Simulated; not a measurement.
Coulomb parameter of the 5f shell of the mendelevium ion Md3+ in the model configuration [Rn] 5f11 6d1, as a second difference U = [E(n + 0.5) + E(n - 0.5) - 2 E(n)] / (0.5)^2 with all orbitals relaxed. "Bare": the charge of the atom changes with n. "Screened": the 6d shell takes up the change at fixed total charge, which measures U(5f,5f) + U(6d,6d) - 2 U(5f,6d). Calculated with a radial shooting solver on a logarithmic mesh with Libxc functionals: scalar-relativistic Kohn-Sham, LDA (Slater exchange, Perdew-Wang correlation), spin-unpolarised, spherical densities, finite nucleus; Fermi nuclear charge, rms radius 5.89 fm (estimated from 0.836 A^(1/3) + 0.57 fm).

\begin{tabular}{lrr}
case & configuration & E - E(n) (eV) \\ \hline
start & [Rn] 5f11 6d1 & 0.000 \\
bare +0.5 & [Rn] 5f11.5 6d1 & -18.532 \\
bare -0.5 & [Rn] 5f10.5 6d1 & 22.665 \\
screened +0.5 & [Rn] 5f11.5 6d0.5 & -7.332 \\
screened -0.5 & [Rn] 5f10.5 6d1.5 & 8.179 \\
\end{tabular}

U(bare) = 16.532 eV, U(screened by 6d) = 3.387 eV, against the Slater integral F0(5f,5f) = 24.606 eV with frozen orbitals.

Time and hardware: 5 timed runs behind this needed 0.14 s of wall time each, on one thread (processor not recorded).
